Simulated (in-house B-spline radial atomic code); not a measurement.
Successive ionisation energies of radium; each step leads to the configuration of the next row (after the last: [Kr] 4d10 4f5). Dirac energy differences include first-order Breit, QED and recoil terms. NIST's values go from ground level to ground level; the uncertainty of those that are theory runs from under 0.1 % in few-electron ions to several per cent in heavy many-electron ones. Computed with a radial B-spline atomic code at the basis-set limit: Dirac-Hartree-Fock, average of the configuration, finite nuclei.

```json
{"ion": "Ra17+", "configuration": "[Xe] 4f14 5d3", "ionisation energy (eV)": "377.5", "tabulated value (eV)": "382", "tabulated kind": "tabulated theory", "computed minus tabulated (eV)": "-4.5", "highest orbital": "5d5/2", "largest mean radius (bohr)": "0.88283"}
{"ion": "Ra18+", "configuration": "[Xe] 4f14 5d2", "ionisation energy (eV)": "403.6", "tabulated value (eV)": "409", "tabulated kind": "tabulated theory", "computed minus tabulated (eV)": "-5.4", "highest orbital": "5d5/2", "largest mean radius (bohr)": "0.8724"}
{"ion": "Ra19+", "configuration": "[Xe] 4f14 5d1", "ionisation energy (eV)": "430.1", "tabulated value (eV)": "435", "tabulated kind": "tabulated theory", "computed minus tabulated (eV)": "-4.9", "highest orbital": "5d5/2", "largest mean radius (bohr)": "0.86235"}
{"ion": "Ra20+", "configuration": "[Xe] 4f14", "ionisation energy (eV)": "566.4", "tabulated value (eV)": "570", "tabulated kind": "tabulated theory", "computed minus tabulated (eV)": "-3.6", "highest orbital": "5p3/2", "largest mean radius (bohr)": "0.77913"}
{"ion": "Ra21+", "configuration": "[Kr] 4d10 4f14 5s2 5p5", "ionisation energy (eV)": "596.0", "tabulated value (eV)": "600", "tabulated kind": "tabulated theory", "computed minus tabulated (eV)": "-4.0", "highest orbital": "5p3/2", "largest mean radius (bohr)": "0.77206"}
{"ion": "Ra22+", "configuration": "[Kr] 4d10 4f14 5s2 5p4", "ionisation energy (eV)": "626.0", "tabulated value (eV)": "630", "tabulated kind": "tabulated theory", "computed minus tabulated (eV)": "-4.0", "highest orbital": "5p3/2", "largest mean radius (bohr)": "0.76566"}
{"ion": "Ra23+", "configuration": "[Kr] 4d10 4f14 5s2 5p3", "ionisation energy (eV)": "656.3", "tabulated value (eV)": "660", "tabulated kind": "tabulated theory", "computed minus tabulated (eV)": "-3.7", "highest orbital": "5p3/2", "largest mean radius (bohr)": "0.75944"}
{"ion": "Ra24+", "configuration": "[Kr] 4d10 4f14 5s2 5p2", "ionisation energy (eV)": "687.0", "tabulated value (eV)": "740", "tabulated kind": "tabulated theory", "computed minus tabulated (eV)": "-53.0", "highest orbital": "5p3/2", "largest mean radius (bohr)": "0.75338"}
{"ion": "Ra25+", "configuration": "[Kr] 4d10 4f14 5s2 5p1", "ionisation energy (eV)": "718.0", "tabulated value (eV)": "770", "tabulated kind": "tabulated theory", "computed minus tabulated (eV)": "-52.0", "highest orbital": "5p3/2", "largest mean radius (bohr)": "0.74748"}
{"ion": "Ra26+", "configuration": "[Kr] 4d10 4f14 5s2", "ionisation energy (eV)": "838.4", "tabulated value (eV)": "860", "tabulated kind": "tabulated theory", "computed minus tabulated (eV)": "-21.6", "highest orbital": "5s1/2", "largest mean radius (bohr)": "0.67395"}
{"ion": "Ra27+", "configuration": "[Kr] 4d10 4f14 5s1", "ionisation energy (eV)": "873.7", "tabulated value (eV)": "900", "tabulated kind": "tabulated theory", "computed minus tabulated (eV)": "-26.3", "highest orbital": "5s1/2", "largest mean radius (bohr)": "0.6691"}
{"ion": "Ra28+", "configuration": "[Kr] 4d10 4f14", "ionisation energy (eV)": "1026.3", "tabulated value (eV)": "970", "tabulated kind": "tabulated theory", "computed minus tabulated (eV)": "56.3", "highest orbital": "4f7/2", "largest mean radius (bohr)": "0.37903"}
{"ion": "Ra29+", "configuration": "[Kr] 4d10 4f13", "ionisation energy (eV)": "1084.1", "tabulated value (eV)": "1040", "tabulated kind": "tabulated theory", "computed minus tabulated (eV)": "44.1", "highest orbital": "4f7/2", "largest mean radius (bohr)": "0.37646"}
{"ion": "Ra30+", "configuration": "[Kr] 4d10 4f12", "ionisation energy (eV)": "1143.0", "tabulated value (eV)": "1110", "tabulated kind": "tabulated theory", "computed minus tabulated (eV)": "33.0", "highest orbital": "4f7/2", "largest mean radius (bohr)": "0.37389"}
{"ion": "Ra31+", "configuration": "[Kr] 4d10 4f11", "ionisation energy (eV)": "1203.1", "tabulated value (eV)": "1180", "tabulated kind": "tabulated theory", "computed minus tabulated (eV)": "23.1", "highest orbital": "4f7/2", "largest mean radius (bohr)": "0.37133"}
{"ion": "Ra32+", "configuration": "[Kr] 4d10 4f10", "ionisation energy (eV)": "1264.2", "tabulated value (eV)": "1250", "tabulated kind": "tabulated theory", "computed minus tabulated (eV)": "14.2", "highest orbital": "4f7/2", "largest mean radius (bohr)": "0.36879"}
{"ion": "Ra33+", "configuration": "[Kr] 4d10 4f9", "ionisation energy (eV)": "1326.4", "tabulated value (eV)": "1320", "tabulated kind": "tabulated theory", "computed minus tabulated (eV)": "6.4", "highest orbital": "4f7/2", "largest mean radius (bohr)": "0.36625"}
{"ion": "Ra34+", "configuration": "[Kr] 4d10 4f8", "ionisation energy (eV)": "1389.7", "tabulated value (eV)": "1390", "tabulated kind": "tabulated theory", "computed minus tabulated (eV)": "-0.3", "highest orbital": "4f7/2", "largest mean radius (bohr)": "0.36372"}
{"ion": "Ra35+", "configuration": "[Kr] 4d10 4f7", "ionisation energy (eV)": "1454.1", "tabulated value (eV)": "1460", "tabulated kind": "tabulated theory", "computed minus tabulated (eV)": "-5.9", "highest orbital": "4f7/2", "largest mean radius (bohr)": "0.36122"}
{"ion": "Ra36+", "configuration": "[Kr] 4d10 4f6", "ionisation energy (eV)": "1519.5", "tabulated value (eV)": "1530", "tabulated kind": "tabulated theory", "computed minus tabulated (eV)": "-10.5", "highest orbital": "4f7/2", "largest mean radius (bohr)": "0.35872"}
```

Where a p, d or f electron is removed, the computed value is a mean over both j, so it misses the tabulated one by a part of the spin-orbit splitting; averaging over terms and missing correlation add to the gap, relatively most at low charge.

Timing: 21 timed runs behind this needed 0.47 to 2 s of wall time each (median 1.1 s), on one thread (processor not recorded).
